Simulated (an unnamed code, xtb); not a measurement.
## C5H8B2: which of two structures lies lower

Structure X is `BC1=CC=C(B)C1`, a singlet and structure Y is a singlet given by its coordinates. Both are isolated molecules in the gas phase, relaxed with r2SCAN-D4/def2-SVP; the shapes shown needn't be the lowest conformers.

X (Å):

```xyz
15

C    -0.4764    1.3789    1.2178
C    -0.8256    1.6671   -0.0894
C    -0.1184    0.8016   -0.9962
C     0.7015   -0.0621   -0.2922
C     0.5194    0.2573    1.1629
B    -1.0220    2.0891    2.4643
B     1.6122   -1.1312   -0.9115
H    -0.6586    1.7665    3.5721
H    -1.8261    2.9833    2.3374
H    -1.5376    2.4426   -0.3865
H    -0.2124    0.8206   -2.0859
H     1.6444   -1.2643   -2.1130
H     2.2985   -1.8424   -0.2139
H     1.4778    0.5320    1.6483
H     0.1782   -0.6261    1.7398
```

Y (Å):

```yaml
atoms:
  - { symbol: C, position_ang: [-0.2391, 0.9633, 0.9318] }
  - { symbol: C, position_ang: [-0.2296, -0.4052, 0.3783] }
  - { symbol: C, position_ang: [1.1266, -0.8342, 0.3669] }
  - { symbol: C, position_ang: [1.9587, 0.1996, 0.8326] }
  - { symbol: C, position_ang: [1.1480, 1.2973, 1.1269] }
  - { symbol: B, position_ang: [-0.4718, 0.8311, -0.7848] }
  - { symbol: B, position_ang: [-1.4668, 1.7991, 1.2931] }
  - { symbol: H, position_ang: [-1.5943, 0.9577, -1.2126] }
  - { symbol: H, position_ang: [0.4866, 1.1514, -1.4379] }
  - { symbol: H, position_ang: [-1.3117, 2.9305, 1.6898] }
  - { symbol: H, position_ang: [-2.5760, 1.3357, 1.1939] }
  - { symbol: H, position_ang: [-1.0949, -1.0727, 0.3688] }
  - { symbol: H, position_ang: [1.4671, -1.8126, 0.0179] }
  - { symbol: H, position_ang: [3.0492, 0.1788, 0.8565] }
  - { symbol: H, position_ang: [1.4945, 2.2960, 1.4044] }
```

Close contacts (Å): C1–C2 1.48, C1–C5 1.44, C1–B6 1.74, C1–B7 1.53, C2–C3 1.42, C2–B6 1.71, C3–C4 1.41, C4–C5 1.40, C2–H12 1.09, C3–H13 1.09, C4–H14 1.09, C5–H15 1.09, B6–H8 1.21, B6–H9 1.20, B7–H10 1.21, B7–H11 1.21.

Energies in hartree; the thermal terms are from GFN2-xTB frequencies at re-optimised GFN2-xTB minima (ideal gas, soft modes damped towards free rotors, one conformer each, 298.15 K, 1 atm) and include the zero-point energy:

|  | X | Y |
| --- | --- | --- |
| E, CCSD(T)/def2-SVP | −244.052169 | −244.054027 |
| E, MP2/def2-SVP | −243.952724 | −243.961390 |
| E, MP2/def2-TZVPP | −244.388685 | −244.399245 |
| zero-point energy | 0.111452 | 0.112672 |
| H(298 K) − E | 0.120134 | 0.120556 |
| G(298 K) − E | 0.081048 | 0.082808 |

Q: Correct the CCSD(T) difference for the basis set by the MP2 change, then work out ΔE, ΔE₀, ΔH and ΔG for X → Y in kcal/mol (1 Eh = 627.51 kcal/mol) and the equilibrium ratio [Y]/[X].

A: 1. Differences Y − X: CCSD(T) −0.001858, MP2 in the small set −0.008666, MP2 in the large set −0.010560 Eh.
2. ΔE = −0.001858 + (−0.010560 − (−0.008666)) = −0.003752 Eh = −2.35 kcal/mol.
3. ΔE₀ = ΔE + ΔZPE = −0.003752 + (+0.001220) Eh = −1.59 kcal/mol.
4. ΔH = ΔE + (+0.000422) Eh = −2.09 kcal/mol.
5. ΔG = ΔE + (+0.001760) Eh = −1.25 kcal/mol, so ΔS = (ΔH − ΔG)/T = −11.8 J/(mol K).
6. kT = 0.9442 mEh, so K = [Y]/[X] = exp(−ΔG/kT) = exp(+2.11) ≈ 8.2.

Structure Y is favoured at this temperature. An error of 1 kcal/mol in ΔG would change K by a factor of 5.4. GFN2-xTB found them nearly level. HF/STO-3G, HF/def2-SVP gave ΔE the other sign. Mirror images and further conformers aren't counted.

Other levels gave ΔE = −0.1 (GFN2-xTB); +11.3 (HF/STO-3G, GFN2-xTB geometries); −2.6 (r2SCAN-D4/def2-SVP//GFN2-xTB); −3.6 (r2SCAN-D4/def2-SVP); +9.8 (HF/def2-SVP); −5.4 (MP2/def2-SVP); −1.2 (CCSD(T)/def2-SVP) kcal/mol. The correlated steps freeze 7 core orbitals. Programs: unnamed code, xtb 6.7.1.

Wall times with 15 atoms in the input: unnamed code (10 runs), 0.38 to 41 s each. They ran on 2 threads of Intel Xeon Platinum 8259CL (Skylake/Cascade Lake). Each time covers all that its run computed. The hosts were shared, so the times are rough. The unnamed code was a development build.
